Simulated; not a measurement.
# A barrier at the coupled-cluster level

Start structure (Si2H8O2, singlet), relaxed at PBE0-D4/def2-TZVP:

```
12
angstrom
Si -2.2614 0.4095 0.1520
O -1.1744 -0.2932 -0.8911
H -3.0037 1.5073 -0.5193
H -3.2371 -0.5986 0.6410
H -1.4428 0.9333 1.2659
H 0.6179 0.1585 -0.8956
O 1.5488 0.4114 -0.8062
Si 2.4029 -0.2943 0.4002
H -1.5143 -0.7144 -1.6821
H 3.7580 0.3078 0.3768
H 1.7845 -0.0574 1.7369
H 2.5217 -1.7700 0.2214
```

The step: SiH₄O ([OH][SiH3]) + SiH₄O ([OH][SiH3]) → Si₂H₆O ([SiH3][O][SiH3]) + H₂O; bonds formed: Si1–O7, O2–H6; bonds broken: Si1–O2, H6–O7. Computed with an electronic-structure code (basis: def2-TZVPP and def2-QZVPP); correlated methods freeze the cores. Extrapolation: Hartree–Fock as exp(−7.88 √X), correlation as X^−2.97. Energies below are by CCSD(T) at an estimated basis limit (MP2 extrapolated from triple and quadruple zeta, plus CCSD(T) − MP2 in triple zeta).

Question: What are the electronic barrier and the energy of the step, from the start structure to the end structure? (To be estimated.)

Answer: The calculation gives: Barrier 124.0 kJ/mol; step energy -11.0 kJ/mol (downhill); reverse barrier, their difference, 135.0 kJ/mol. Barrier and step energy count from the start structure, the reverse barrier from the end structure.

The saddle point: One imaginary mode of 714i cm⁻¹.
```tsv
pair	start (Å)	saddle (Å)	end (Å)
Si1–O7	3.93	1.94	1.65
O2–H6	1.85	1.10	0.96
Si1–O2	1.66	1.85	3.42
H6–O7	0.97	1.31	2.05
```

Zero-point energy (harmonic, PBE0-D4): ZPE is 206.8 kJ/mol at the start and 201.7 kJ/mol at the saddle, so the barrier goes from 124.0 to 118.8 kJ/mol.

T1 diagnostic: at most 0.012.

Labels in which every atom is bracketed show which atoms are joined, not bond orders.

For scale, one of the runs: CCSD(T)/def2-TZVPP, 258 basis functions, launched by `dft run in.yaml --threads 4 --pin off --events-out ev --progress --plain --max-ram 9574MiB`. Time: 110 s of wall clock on 4 CPU threads of an Arm Neoverse V2; the host was shared. Peak host memory: 5.7 GiB.
